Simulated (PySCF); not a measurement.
One change at a time: excitation energies

The calculation used TDDFT wB97X-D/def2-SVPD, vertical, gas phase, core orbitals frozen in the response (PySCF 2.14.0, density-fitted response routines). Geometries: PBE0-D3(BJ)/def2-SVP; one conformer of each isolated species. Triplets are in the Tamm–Dancoff approximation. 'Strongest' means the level of largest summed f among the lowest 15 singlets; it needn't be the same kind of state in each. Atoms past krypton carry core potentials; spin–orbit coupling is left out.

Parent: Cu(SMe2)Cl (`C[S](C)->[Cu][Cl]`), with lowest singlet excitation energy 5.30 eV, LUMO energy 0.98 eV, energy of the strongest computed level 6.32 eV, HOMO–LUMO gap 9.66 eV, S1–T1 gap 0.23 eV, oscillator strength of the strongest level 0.11. Its spectrum: 234 nm (f 0.003); 231 nm (f 0.015); 228 nm (f 0.000); 225 nm (f 0.050); 223 nm (f 0.025).

Shifts from the parent:

```json
{"change": "anion: Cl to SeMe", "SMILES": "C[Se][Cu]<-[S](C)C", "Δ S1 (eV)": "-1.35", "Δ LUMO (eV)": "+0.08", "Δ strongest (eV)": "-1.04", "Δ gap (eV)": "-1.82", "Δ S1−T1 (eV)": "-0.08", "Δ f (strongest)": "+0.06"}
{"change": "anion: Cl to SiH3", "SMILES": "C[S](C)->[Cu][SiH3]", "Δ S1 (eV)": "-0.63", "Δ LUMO (eV)": "-0.07", "Δ strongest (eV)": "-0.34", "Δ gap (eV)": "-1.01", "Δ S1−T1 (eV)": "+0.25", "Δ f (strongest)": "+0.09"}
{"change": "anion: Cl to CN", "SMILES": "C[S](C)->[Cu][C]#N", "Δ S1 (eV)": "+0.03", "Δ LUMO (eV)": "-0.32", "Δ strongest (eV)": "+0.15", "Δ gap (eV)": "+0.34", "Δ S1−T1 (eV)": "+0.03", "Δ f (strongest)": "+0.05"}
{"change": "anion: Cl to I", "SMILES": "C[S](C)->[Cu][I]", "Δ S1 (eV)": "-0.38", "Δ LUMO (eV)": "-0.07", "Δ strongest (eV)": "-0.08", "Δ gap (eV)": "-0.83", "Δ S1−T1 (eV)": "-0.05", "Δ f (strongest)": "+0.01"}
{"change": "anion: Cl to SMe", "SMILES": "C[S][Cu]<-[S](C)C", "Δ S1 (eV)": "-1.09", "Δ LUMO (eV)": "+0.13", "Δ strongest (eV)": "-1.04", "Δ gap (eV)": "-1.61", "Δ S1−T1 (eV)": "-0.14", "Δ f (strongest)": "+0.01"}
{"change": "anion: Cl to Me", "SMILES": "[CH3][Cu]<-[S](C)C", "Δ S1 (eV)": "-0.76", "Δ LUMO (eV)": "+0.33", "Δ strongest (eV)": "-1.39", "Δ gap (eV)": "-0.96", "Δ S1−T1 (eV)": "-0.02", "Δ f (strongest)": "-0.05"}
{"change": "anion: Cl to OH", "SMILES": "C[S](C)->[Cu][OH]", "Δ S1 (eV)": "-0.54", "Δ LUMO (eV)": "+0.22", "Δ strongest (eV)": "-0.80", "Δ gap (eV)": "-0.52", "Δ S1−T1 (eV)": "0.00", "Δ f (strongest)": "-0.05"}
{"change": "anion: Cl to Br", "SMILES": "C[S](C)->[Cu][Br]", "Δ S1 (eV)": "-0.07", "Δ LUMO (eV)": "-0.03", "Δ strongest (eV)": "-0.15", "Δ gap (eV)": "-0.31", "Δ S1−T1 (eV)": "-0.03", "Δ f (strongest)": "+0.01"}
```

Problem. Predict the same shifts for this change: anion: Cl to OMe (`C[O][Cu]<-[S](C)C`).

Solution. Δ lowest singlet excitation energy -0.78 eV, Δ LUMO energy +0.18 eV, Δ energy of the strongest computed level -0.16 eV, Δ HOMO–LUMO gap -1.15 eV, Δ S1–T1 gap -0.04 eV, Δ oscillator strength of the strongest level -0.05. Spectrum: 4.52 eV (f 0.003); 4.63 eV (f 0.024); 4.65 eV (f 0.025); 4.89 eV (f 0.011); 4.94 eV (f 0.033). S1 falls most with anion: Cl to SeMe (-1.35 eV), and it rises most with anion: Cl to CN (+0.03 eV). S1 is simply the lowest singlet of each species and needn't be the same kind of state throughout. Over these 9 changes the shifts of S1 and of the HOMO–LUMO gap correlate with r = 0.95.

Time and hardware: 10 timed runs behind this (TDDFT wB97X-D/def2-SVPD; inputs of 11 to 15 atoms) took 34 s to 5.8 min of wall time each (median 80 s), on one thread of various Arm Neoverse and Intel Xeon processors. The hosts were shared with other jobs.
